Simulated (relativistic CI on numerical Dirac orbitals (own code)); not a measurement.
Calculated at this level of theory: Dirac-Coulomb-Breit CI, orbitals from a KLI potential per configuration, QED by a radiative potential, unscaled Slater integrals (own radial code, finite nucleus).

The strongest absorption lines from the ground level of an ion, among the configurations computed and to levels below about 9110 eV (vacuum wavelength in nm, gf): 0.14959 (1.6), 0.19869 (0.63), 0.29764 (3.4), 0.29814 (1.2), 0.30007 (2.4), 0.30765 (0.25), 0.31076 (0.26), 1.1537 (0.51).

Which ion is it?
A. Fm⁸⁵⁺
B. Lv¹⁰³⁺
C. Lv¹⁰¹⁺
D. Lv⁹⁹⁺

C. Lv¹⁰¹⁺ has 15 electrons and the ground level 3s2.3p3 2P°_3/2; the strongest line goes to 3s2.3p2.3d 2D_3/2. The pattern of lines fixes the number of electrons, and along that sequence the line energies rise steadily with the charge (about as its square where n changes within one kind of shell, about linearly where n is kept but much faster in heavy ions where fine structure, which grows about as Z⁴, sets the gap, and irregularly where shells cross), which fixes Z. Configurations outside the model, such as inner-shell arrays, can give stronger lines. At this charge energies of transitions that change n are usually good to better than 1 %, and those within a shell (Δn = 0) to a few per cent.

LS names give the leading component of a level, which can be under half, so a name can repeat, a term be missing and a line seem to break the LS rules.

The run behind this took 1.1 s of wall time on one thread (processor not recorded).
